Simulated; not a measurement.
The numbers below are computed, except where a source is named.
Valence configurations of Rf (all share [Rn]). Code: a radial shooting solver on a logarithmic mesh with Libxc functionals. Model: Dirac Kohn-Sham, BLYP, spin-unpolarised, spherical densities, finite nucleus; open shells fill j = l - 1/2 first; Fermi nuclear charge, rms radius 5.95 fm (estimated from 0.836 A^(1/3) + 0.57 fm). Energies are relative to 5f14 6d2 7s2; eigenvalues in eV.

valence               E (eV)  e(5f5/2)  e(5f7/2)  e(6d3/2)  e(7p1/2)  e(7s1/2)
5f14 6d2 7s2           0.000   -17.942   -14.962    -2.295         -    -5.516
5f14 6d1.5 7s2 7p0.5   0.353   -19.102   -16.119    -3.038    -2.131    -6.054
5f14 6d2.5 7s1.5       1.635   -17.477   -14.498    -2.079         -    -5.396
5f14 6d2.5 7s1 7p0.5   3.489   -18.038   -15.058    -2.516    -2.004    -5.760
5f14 6d2 7s1 7p1       3.835   -19.106   -16.125    -3.192    -2.313    -6.245
5f13.5 6d2.5 7s2       6.812   -20.364   -17.326    -2.744         -    -5.696
5f14 6d3 7p1           7.000   -18.113   -15.134    -2.712    -2.203         -
5f13.5 6d2 7s2 7p0.5   7.372   -21.580   -18.540    -3.542    -2.202    -6.259
5f14 6d2 7p2           7.860   -20.190   -17.208    -4.012    -2.775         -
5f12.5 6d2.5 7s2 7p1  25.537   -27.905   -24.748    -5.426    -2.694    -7.196

NIST lists [Rn] 5f14 6d2 7s2 as the ground configuration; this level of theory agrees among the configurations tried. The energies are those of spherical spin-averaged densities, not of single terms.

Run times: 10 timed runs behind this took 0.23 to 0.26 s of wall time each (median 0.23 s), on one thread (processor not recorded).
